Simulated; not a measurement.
`C[CH2][Zn][F]` → `[CH3][Zn][F]` + `[CH2]` (triplet) at 298.15 K and 1 bar (formal loss of a carbene).

Computed with an electronic-structure code on PBE0-D4/def2-TZVP structures; ΔE is electronic, products minus reactants. CBS: MP2 limit from def2 TZ/QZ plus the TZ coupled-cluster correction, frozen cores. This one scheme is used for every species. Triplets are unrestricted, without spin–orbit coupling. Scalar relativity is left out up to krypton. Each species was taken in one conformer, which may not be the lowest.

```json
{"species": "`C[CH2][Zn][F]`", "CCSD(T)/CBS energy (Eh)": "-1957.32060", "H − E (kJ/mol)": "192.9", "S (J/(mol·K))": "322.4"}
{"species": "`[CH3][Zn][F]`", "CCSD(T)/CBS energy (Eh)": "-1918.06698", "H − E (kJ/mol)": "113.1", "S (J/(mol·K))": "278.8"}
{"species": "`[CH2]` (triplet)", "CCSD(T)/CBS energy (Eh)": "-39.09499", "H − E (kJ/mol)": "55.4", "S (J/(mol·K))": "195.3"}
```

H − E and S are ideal-gas, rigid-rotor, harmonic terms from PBE0-D4/def2-TZVP, for one conformer and one mirror image of each species, with the whole ground term of open shells counted as degenerate. 1 Eh = 2625.50 kJ/mol, R = 8.31446 J/(mol·K).

Problem. By hand: ΔE, ΔH, ΔS and ΔG.

Solution. ΔE = (-1918.06698) + (-39.09499) − (-1957.32060) = 0.15863 Eh = 416.5 kJ/mol. Δ(H − E) = 113.1 + 55.4 − 192.9 = -24.4, so ΔH = 392.1 kJ/mol. ΔS = 278.8 + 195.3 − 322.4 = 151.7 J/(mol·K). ΔG = 392.1 − 298.15 × (151.7)/1000 = 346.9 kJ/mol.

Problem. By hand: the equilibrium constant, and the temperature at which ΔG would vanish if ΔH and ΔS stayed fixed.

Solution. log₁₀ K = −ΔG/(RT ln 10) = -60.8. ΔG = 0 at ΔH/ΔS = 2585 K, far beyond where these terms or the molecules hold.

The number of gas molecules changes by +1, which sets the sign of ΔS. A doubt of 5 kJ/mol in ΔE shifts log₁₀ K by 0.9 here. Other conformers and mirror images would add mixing entropy, several J/(mol·K) or more a flexible species. A triplet takes part, so the spin changes. These are equilibria of isolated gas molecules and say nothing of rates. Largest T1 diagnostic: 0.016 (customary marks: 0.02 for closed shells, 0.045 for open ones).

Wall-clock times of runs on species here (3 to 9 atoms): PBE0-D4/def2-TZVP relaxation (3 runs), 2.4 to 16 s each; PBE0-D4/def2-TZVP vibrational analysis (3 runs), 1.9 to 99 s each. They ran on 2 to 4 threads of various AMD EPYC, Arm Neoverse and Intel Xeon processors. The hosts were shared, and the program was a development build.
